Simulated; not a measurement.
One start relaxed at several levels (unnamed code in def2-TZVP; the program runs unrestricted): [Al(Me)2]+, multiplicity 3.

```xyz
9

Al     0.0228     0.0138     0.0083
C      1.4866     0.2234    -1.2447
H      2.2080    -0.6254    -1.1803
H      2.0901     1.1146    -1.0440
H      1.1791     0.2818    -2.2684
C     -1.5019    -0.2291     1.2268
H     -2.0585    -1.1027     1.0334
H     -2.2430     0.6157     1.1508
H     -1.1831    -0.2920     2.3182
```
Charge +1, spin multiplicity 3.

Bonds are judged by distance (1.2 times the sum of covalent radii, 1.32 for bridging hydrogen, 1.5 where pieces are held stiffly; atoms across a flat four-ring of two O, N, S or halogen bridges, and doubly bridged s-block atoms, are not joined).

The multiplicity alone is fixed; the levels may sit in different spatial states.

| level | first stationary point | lowering from it (kcal/mol) | final structure | point group | Al–C bonds (Å) | C–H bonds (Å) | lowest mode (cm⁻¹) | rough cost (core-s, shared machine) |
|---|---|---|---|---|---|---|---|---|
| PBE | very flat minimum (lowest mode 13 cm⁻¹; its symmetry is not resolved) | 0.0 | same bonds, bent, 95° | C1 | 2.108 to 2.113 | 1.093 to 1.102 | 13 | 200 |
| r2SCAN | very flat minimum (lowest mode 20 cm⁻¹; its symmetry is not resolved) | 0.0 | same bonds, bent, 94° | C1 | 2.091 to 2.107 | 1.085 to 1.095 | 20 | 300 |
| B3LYP (VWN5) | minimum | 0.0 | same bonds, bent, 95° | C2 | 2.139 | 1.086 to 1.092 | 37 | 300 |
| PBE0 | minimum | 0.0 | same bonds, bent, 94° | C1 | 2.104 to 2.113 | 1.086 to 1.094 | 22 | 300 |

PBE: At this level the state lies 61.3 kcal/mol above the end found at multiplicity 1.
PBE, B3LYP (VWN5), PBE0: At the end point <S²> = 2.01.
r2SCAN: At this level the state lies 59.4 kcal/mol above the end found at multiplicity 1.
r2SCAN: At the end point <S²> = 2.02.
B3LYP (VWN5): At this level the state lies 61.8 kcal/mol above the end found at multiplicity 1.
PBE0: At this level the state lies 62.4 kcal/mol above the end found at multiplicity 1.
